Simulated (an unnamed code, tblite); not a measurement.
Forces on fac-Mo(C2H4)3(CO)3 (C9H12MoO3) at its PBE-D4/def2-SVP geometry. The state is a singlet with charge 0.

In the def2 sets Mo takes a core potential; there is no spin–orbit coupling. The xTB rows come from tblite.

GFN2-xTB (tblite), largest force 2.33 eV/Å:

```xyz
25
positions Å, forces eV/Å
Mo    0.013    0.453   -0.243    0.050    1.847   -0.987
C    -1.805   -1.065    0.231   -0.062    0.977    0.280
C    -2.248    0.165    0.705    0.523   -0.734   -0.350
H    -2.153   -1.436   -0.745   -0.020    0.168    0.587
H    -1.413   -1.822    0.926   -0.443    0.334   -0.269
H    -2.199    0.415    1.776   -0.170   -0.252   -0.541
H    -2.930    0.789    0.108    0.287   -0.433    0.307
C     1.602    1.342   -1.037    1.065    0.500   -0.469
O     2.506    1.894   -1.525   -1.835   -1.047    0.986
C     1.122   -1.643   -0.698   -0.557    0.453   -0.722
C     0.509   -1.308   -1.900    0.290   -0.046    0.923
H     2.197   -1.454   -0.557   -0.512   -0.252   -0.221
H     0.670   -2.392   -0.031    0.304    0.188   -0.503
H    -0.446   -1.765   -2.201    0.603    0.083    0.124
H     1.080   -0.833   -2.713   -0.219   -0.347    0.443
C    -0.494    2.224    0.501   -0.353    1.084    0.550
O    -0.771    3.284    0.901    0.538   -2.099   -0.858
C     0.603   -0.179    2.012    0.671    0.493   -0.588
C     1.720    0.500    1.539   -0.847   -0.460    0.091
H    -0.116    0.335    2.668    0.523   -0.259   -0.181
H     0.591   -1.279    2.046    0.169    0.562    0.191
H     2.605   -0.043    1.172   -0.430    0.245    0.375
H     1.890    1.557    1.794   -0.105   -0.594   -0.014
C    -0.980    0.959   -1.887   -0.661    0.234   -1.054
O    -1.553    1.301   -2.844    1.190   -0.642    1.899
```

PBE-D4/def2-TZVP (unnamed code), largest force 0.46 eV/Å:

```
Mo -0.002 0.052 -0.026
C -0.116 -0.059 0.024
C -0.087 -0.001 0.028
H 0.101 0.115 0.310
H -0.122 0.238 -0.209
H -0.006 -0.090 -0.350
H 0.223 -0.204 0.185
C 0.319 0.200 -0.179
O -0.358 -0.215 0.198
C 0.061 -0.106 -0.052
C 0.023 -0.056 -0.068
H -0.336 -0.066 -0.051
H 0.134 0.230 -0.211
H 0.312 0.149 0.110
H -0.179 -0.149 0.267
C -0.095 0.381 0.139
O 0.104 -0.420 -0.162
C 0.050 -0.012 0.122
C 0.063 0.013 0.064
H 0.233 -0.161 -0.198
H 0.011 0.339 -0.013
H -0.298 0.169 0.117
H -0.061 -0.339 -0.082
C -0.204 0.128 -0.340
O 0.233 -0.136 0.376
```

BHLYP-D4/def2-TZVP (unnamed code), largest force 3.70 eV/Å:

```
Mo 0.002 0.144 -0.075
C -0.579 0.381 0.325
C -0.198 -0.712 -0.074
H 0.286 0.338 0.844
H -0.330 0.677 -0.587
H -0.007 -0.231 -0.953
H 0.616 -0.544 0.492
C 2.862 1.740 -1.568
O -2.772 -1.710 1.516
C -0.109 -0.199 -0.731
C 0.426 -0.516 0.325
H -0.930 -0.158 -0.145
H 0.367 0.657 -0.587
H 0.835 0.418 0.300
H -0.486 -0.386 0.729
C -0.857 3.364 1.274
O 0.841 -3.273 -1.218
C 0.700 0.262 0.168
C -0.272 -0.352 0.595
H 0.637 -0.427 -0.566
H 0.026 0.953 -0.052
H -0.809 0.464 0.303
H -0.179 -0.910 -0.235
C -1.831 1.093 -3.022
O 1.761 -1.073 2.942
```

Wall-clock times with 25 atoms in the input: PBE-D4/def2-TZVP single point in the unnamed code, 93 s on 4 threads; BHLYP-D4/def2-TZVP single point in the unnamed code, 4.3 min on 4 threads. They ran on Intel Xeon at 2.5 GHz. The times give a sense of scale, and aren't a controlled comparison. The hosts were shared, so the times are rough. The unnamed code was a development build.
